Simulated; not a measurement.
All-electron atom: V2+ in [Ne] 3s2 3p5.5 3d3.5 (fractional occupations, a model configuration). All-electron calculation, scalar-relativistic Kohn-Sham, r2SCAN, spin-polarised, spherical densities, finite nucleus; open shells are filled with parallel spins first; meta-GGA in the generalised Kohn-Sham scheme; Fermi nuclear charge, rms radius 3.6002 fm. Program: a radial shooting solver on a logarithmic mesh with Libxc functionals.

Unscreened Slater integrals over Kohn-Sham orbitals (eV). They are taken over the spin-up orbitals. Empty in this configuration: 4s.

\begin{tabular}{lr}
integral & value \\ \hline
F0(3d,3d) & 19.731 \\
F2(3d,3d) & 9.1427 \\
F4(3d,3d) & 5.6911 \\
F0(3d,3p) & 21.715 \\
F2(3d,3p) & 10.265 \\
G1(3d,3p) & 12.801 \\
G3(3d,3p) & 7.7191 \\
F0(3d,3s) & 22.309 \\
G2(3d,3s) & 9.6945 \\
F0(3d,2p) & 27.637 \\
F2(3d,2p) & 4.7087 \\
G1(3d,2p) & 3.2661 \\
G3(3d,2p) & 1.8467 \\
F0(3d,4s) & 10.996 \\
G2(3d,4s) & 1.6195 \\
F0(3p,3p) & 24.317 \\
F2(3p,3p) & 12.223 \\
F0(3p,3s) & 25.066 \\
G1(3p,3s) & 16.673 \\
F0(3p,2p) & 33.053 \\
F2(3p,2p) & 6.3543 \\
G0(3p,2p) & 2.4851 \\
G2(3p,2p) & 2.5748 \\
F0(3p,4s) & 11.325 \\
G1(3p,4s) & 0.83409 \\
F0(3s,3s) & 25.895 \\
F0(3s,2p) & 34.431 \\
G1(3s,2p) & 2.7667 \\
F0(3s,4s) & 11.401 \\
G0(3s,4s) & 0.58957 \\
F0(2p,2p) & 90.812 \\
F2(2p,2p) & 42.636 \\
F0(2p,4s) & 12.318 \\
G1(2p,4s) & 0.31141 \\
F0(4s,4s) & 8.9001 \\
\end{tabular}

Derived for the open shells (J is the average intra-shell exchange parameter used in DFT+U). 3p: J = F2/5 = 2.445 eV. 3d: Racah B = F2/49 - 5 F4/441 = 0.1221 eV, C = 35 F4/441 = 0.4517 eV, C/B = 3.70, F4/F2 = 0.622, J = (F2 + F4)/14 = 1.060 eV.

The run behind this took 0.14 s (wall time) on one thread (processor not recorded).
